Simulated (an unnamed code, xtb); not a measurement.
## Two isomers of C6H5BCl2

Structure X is `ClB(Cl)c1ccccc1`, a singlet and structure Y is `C=C1C=CC=C1B(Cl)Cl`, a singlet. Both are isolated molecules in the gas phase, relaxed with PBE0-D3(BJ)/def2-SVP; the shapes shown needn't be the lowest conformers.

X (Å):

```xyz
14

C     0.9412   -0.3147   -0.2321
C     1.6549    0.8829   -0.4250
C     1.8704    1.7661    0.6273
C     1.3748    1.4680    1.8973
C     0.6643    0.2863    2.1118
C     0.4508   -0.5944    1.0570
B     0.7023   -1.2958   -1.4042
Cl   -0.1872   -2.7946   -1.1776
Cl    1.3089   -0.9591   -3.0190
H     2.0431    1.1165   -1.4192
H     2.4266    2.6914    0.4598
H     1.5434    2.1613    2.7253
H     0.2764    0.0533    3.1062
H    -0.1056   -1.5196    1.2253
```

Y (Å):

```yaml
atoms:
  - { symbol: C, position_ang: [-0.7003, 2.5208, -1.2381] }
  - { symbol: C, position_ang: [-0.6600, 1.5156, -0.3432] }
  - { symbol: C, position_ang: [-1.7253, 1.2258, 0.6176] }
  - { symbol: C, position_ang: [-1.3539, 0.1500, 1.3614] }
  - { symbol: C, position_ang: [-0.0482, -0.2858, 0.9089] }
  - { symbol: C, position_ang: [0.4061, 0.5109, -0.1180] }
  - { symbol: B, position_ang: [1.7494, 0.3067, -0.8087] }
  - { symbol: Cl, position_ang: [2.3340, 1.3265, -2.1270] }
  - { symbol: Cl, position_ang: [2.8227, -1.0028, -0.3085] }
  - { symbol: H, position_ang: [-1.5677, 3.1853, -1.2812] }
  - { symbol: H, position_ang: [0.1185, 2.7002, -1.9369] }
  - { symbol: H, position_ang: [-2.6506, 1.7972, 0.6974] }
  - { symbol: H, position_ang: [-1.9272, -0.3166, 2.1629] }
  - { symbol: H, position_ang: [0.5035, -1.1313, 1.3236] }
```

Task: Which of the two would you expect CCSD(T)/def2-SVP + ΔMP2/def2-TZVPP electronic energies to favour?

Result: Structure X; the calculation gives E(Y) − E(X) = +1.289 eV.

Level by level:

```csv
level,geometry,E(Y) − E(X) (eV),departure from the last row (eV),"job, with rough time for the two"
GFN2-xTB,GFN2-xTB,+1.217,−0.072,optimisation
HF/STO-3G,GFN2-xTB,+1.752,+0.463,"single point, 0.58 s"
r2SCAN-D4/def2-SVP,GFN2-xTB,+1.413,+0.124,"single point, 5 s"
PBE0-D3(BJ)/def2-SVP,PBE0-D3(BJ)/def2-SVP,+1.418,+0.129,"optimisation, 43 s"
HF/def2-SVP,PBE0-D3(BJ)/def2-SVP,+1.485,+0.196,part of the CCSD(T) run
MP2/def2-SVP,PBE0-D3(BJ)/def2-SVP,+1.450,+0.162,part of the CCSD(T) run
CCSD(T)/def2-SVP,PBE0-D3(BJ)/def2-SVP,+1.312,+0.023,single point
CCSD(T)/def2-SVP + ΔMP2/def2-TZVPP,PBE0-D3(BJ)/def2-SVP,+1.289,,"single point, 2.2 min"
```

As drawn, Y has 3 C=C, 3 C–C in place of 6 C∷C (∷ is an aromatic bond). Structure X has a 6-membered ring (with an aromatic ring), Y a 5-membered ring.

None of the levels shown reverses the order. The largest departure from CCSD(T)/def2-SVP + ΔMP2/def2-TZVPP is that of HF/STO-3G, 0.463 eV. The last row adds to CCSD(T) the change of the MP2 difference between the two basis sets, here −0.023 eV.

With thermal terms from frequencies at re-optimised GFN2-xTB minima (ideal gas, soft modes damped towards free rotors, one conformer each, 298.15 K, 1 atm): the zero-point term adds −0.053 eV; ΔH is +1.249 and ΔG +1.209 eV.

The correlated steps freeze 17 core orbitals. Programs: unnamed code, xtb 6.7.1; the last row on 4 threads of Arm Neoverse V1 on a shared host.

Wall-clock times with 14 atoms in the input: unnamed code (10 runs), 0.28 to 52 s each. They ran on 4 threads of Arm Neoverse V1. The machines were shared, so the times are rough. The unnamed code was a development build.
